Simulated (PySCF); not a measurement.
These are PBE-D3(BJ)/def2-TZVP // r2SCAN-D4/def2-SVP run with PySCF values and carry that method's errors. Isolated molecules, 0 K electronic values unless said otherwise. One relaxed conformer stands for a flexible species; it need not be the lowest. 

Reference species: [W(NH2)2(CH3)4] (neutral, multiplicity 1).

The HOMO–LUMO gap is 3.03 eV and the mean distance from the central atom to its bonded neighbours is 2.118 Å. The HOMO is -5.58 eV.

After one change: the HOMO–LUMO gap falls by 0.14 eV; the mean distance from the central atom to its bonded neighbours rises by 0.044 Å; the HOMO drops by 0.24 eV.

Task: Which change was made? The new species is one of these.
A) [W(NH2)(CH3)5]
B) [W(NH2)5(CH3)]
C) [W(NH2)6]
D) [W(CH3)6]

Result: D, [W(CH3)6]
